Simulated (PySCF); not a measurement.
## How the functional moves excitation energies

Compound: C4H14GaN.
SMILES: `CC[N+](C)(C)[GaH3-]`

Linear-response calculations in the def2-SVPD basis (PySCF; singlets by full response, triplets Tamm–Dancoff, core orbitals frozen in the response; HF means time-dependent Hartree–Fock). 'Strongest' is the level of largest summed f among the singlets computed (10 roots, of which the last may lack a degenerate partner); it can jump between rows when another state enters that window. S1 is the lowest singlet of each run and needn't be the same state throughout; f(S1) is that of one state. Geometry: PBE0-D3(BJ)/def2-SVP, one conformer, isolated molecule. Relativistic effects, spin–orbit coupling among them, are left out although an element past zinc is present.

| functional | kind | S1 (eV) | f(S1) | strongest (eV) | T1 (eV) | HOMO (eV) | gap (eV) | ionisation energy, ΔSCF (eV) |
| --- | --- | --- | --- | --- | --- | --- | --- | --- |
| LDA | LDA | 5.63 | 0.020 | 6.68 | 5.48 | -6.21 | 5.56 | 9.42 |
| PBE | GGA | 5.73 | 0.022 | 6.52 | 5.59 | -6.14 | 5.69 | 9.25 |
| B3LYP | global hybrid, 20% exact exchange | 6.42 | 0.031 | 6.49 | 6.15 | -7.17 | 7.15 | not settled |
| PBE0 | global hybrid, 25% exact exchange | 6.61 | 0.022 | 6.89 | 6.23 | -7.36 | 7.61 | 9.59 |
| CAM-B3LYP | range-separated hybrid | 6.90 | 0.004 | 8.33 | 6.45 | -8.75 | 9.63 | 9.68 |
| wB97X-D | range-separated hybrid | 6.92 | 0.002 | 8.44 | 6.59 | -9.24 | 11.00 | 10.08 |
| LC-wPBE | range-separated hybrid | 7.26 | 0.002 | 8.93 | 6.67 | -10.11 | 11.92 | 9.82 |
| HF | Hartree–Fock | 7.88 | 0.002 | 9.55 | 7.06 | -10.40 | 12.38 | not settled |

S1 runs from 5.63 eV (LDA) to 7.88 eV (HF), a spread of 2.25 eV, while the orbital gap spreads over 6.8 eV. Along PBE (0%), B3LYP (20%), PBE0 (25%), HF (100%) S1 rises with the share of exact exchange. −ε(HOMO) comes closest to its own ΔSCF ionisation energy with LC-wPBE (+0.29 eV) and misses most with LDA (-3.21 eV). 'Not settled' means that the ion's SCF failed to converge or may have ended in another state than the lowest.

Cost: 8 timed runs behind this (inputs of 20 atoms) took 84 s to 9.6 min of wall time each (median 7.6 min), on one thread of Intel Xeon Platinum 8259CL (where recorded). For example: TDDFT HF/def2-SVPD, 84 s; TDDFT LDA/def2-SVPD, 5.6 min; TDDFT wB97X-D/def2-SVPD, 7 min; TDDFT PBE0/def2-SVPD, 8.1 min; TDDFT B3LYP/def2-SVPD, 9.4 min; TDDFT LC-wPBE/def2-SVPD, 9.6 min. Each time covers all that its run computed. Some hosts were shared with other jobs.
